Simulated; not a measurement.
Reactions of CH$_{3}$ClFInO, SMILES `C[O][In]([F])[Cl]`.

Isolated molecules relaxed with PBE0-D4/def2-TZVP; ΔE leaves out vibrations. CBS: MP2 limit from def2 TZ/QZ plus the TZ coupled-cluster correction, frozen cores. This one scheme is used for every species. DFT in def2-TZVPP. def2 core potentials past Kr. For In, Sb, Se outer-core shells are correlated without core-valence functions, which leaves a few kJ/mol of doubt a bond. Scalar relativity is left out up to krypton. One conformer a species, not always the lowest.

| reaction | CCSD(T)/CBS(def2) (kcal/mol) |
| --- | --- |
| `C[O][In]([F])[Cl]` + H₂Se → `[F][In]([Cl])[SeH]` + CH₃OH | -23.4 |
| `C[O][In]([F])[Cl]` + `C=CCC=O` → `C=[CH][In]([F])[Cl]` + `COCC=O` | 15.0 |
| `C[O][In]([F])[Cl]` + H₂ → `[F][InH][Cl]` + CH₃OH | ? |
| `C[O][In]([F])[Cl]` + `CC[SiH](C)F` → `C[CH2][In]([F])[Cl]` + `CO[SiH](C)F` | -23.9 |
| `C[O][In]([F])[Cl]` + `C[CH](C)[SbH2]` → `[F][InH][Cl]` + `C[O][SbH][CH](C)C` | -0.1 |

Question: Fill in the missing values. (Best estimate.)

Answer: The calculation gave: `C[O][In]([F])[Cl]` + H₂ → `[F][InH][Cl]` + CH₃OH: -2.5 kcal/mol.

Largest T1 diagnostic: 0.016, for `C[O][In]([F])[Cl]`.

Wall-clock times of runs on species here: PBE0-D4/def2-TZVP vibrational analysis (12 runs), 0.15 s to 3.2 min each. They ran on 2 to 4 threads of various AMD EPYC and Arm Neoverse processors (where recorded). Some shared hosts; development build.
